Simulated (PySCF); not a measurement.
Identify the unknown among the candidates.

All candidates are C8H7F.

- Polarisability: 96.1 au [PBE0/def2-SVPD]
- UV, strongest line: among the 8 lowest singlet transitions: S2 at 5.12 eV (242 nm, f = 0.277) [TDDFT PBE0/def2-SVPD]
- Triplet: lowest triplet excitation (Tamm–Dancoff): 3.16 eV [TDA PBE0/def2-SVPD]
- Rotational structure: rotational constants A, B, C: 5.105, 0.981, 0.823 GHz [GFN2-xTB]
- UV, first state: lowest singlet excitation: 4.82 eV (257 nm, f = 0.114) [TDDFT PBE0/def2-SVPD]
- Dipole: 1.42 D [PBE0/def2-SVPD]

Electronic properties: PySCF, gas phase, density fitting. Levels stand in brackets. Geometry: GFN2-xTB, one conformer, isolated molecule.

Problem. Which candidate is it?
A. `C=Cc1ccc(F)cc1`
B. `C#C/C=C\C(F)=C/C=C`
C. `F[C@@]12C=C[C@H]3C=C[C@@H]1[C@H]32`

Solution. A. It is `C=Cc1ccc(F)cc1`. Numbering: `[CH2:1]=[CH:2][c:3]1[cH:4][cH:5][c:6]([F:7])[cH:8][cH:9]1`. Its formula, C8H7F, gives 5 degrees of unsaturation: 1 ring and 4 π bonds in the structure found (Kekulé form). The optimised geometry has point group Cs and is an asymmetric top.

The others, at the same levels:
- `F[C@@]12C=C[C@H]3C=C[C@@H]1[C@H]32` fails: its computed lowest singlet excitation is 5.43 eV (228 nm, f = 0.035) (against 4.82 eV), lowest triplet excitation (Tamm–Dancoff) is 3.79 eV (against 3.16 eV) and static isotropic polarisability is 79.9 au (against 96.1 au).
- `C#C/C=C\C(F)=C/C=C` fails: its computed lowest singlet excitation is 4.06 eV (305 nm, f = 0.958) (against 4.82 eV), lowest triplet excitation (Tamm–Dancoff) is 2.10 eV (against 3.16 eV) and static isotropic polarisability is 123.2 au (against 96.1 au).

Each candidate is one conformer, not necessarily the lowest. The conformers computed, where there is a choice (atom-mapped SMILES and torsion angles):
- `[CH2:1]=[CH:2][c:3]1[cH:4][cH:5][c:6]([F:7])[cH:8][cH:9]1`: C1–C2–C3–C4 180°
- `[CH:1]#[C:2]/[CH:3]=[CH:4]\[C:5]([F:6])=[CH:7]/[CH:8]=[CH2:9]`: C3–C4–C5–F6 0°, C5–C7–C8–C9 180°

The conformers of `F[C@@]12C=C[C@H]3C=C[C@@H]1[C@H]32` aren't listed.

Time and hardware: 3 timed runs behind this (TDDFT PBE0/def2-SVPD; inputs of 16 atoms) took 50 s to 2 min of wall time each, on one thread of Arm Neoverse V2 (where recorded). Some hosts were shared with other jobs.
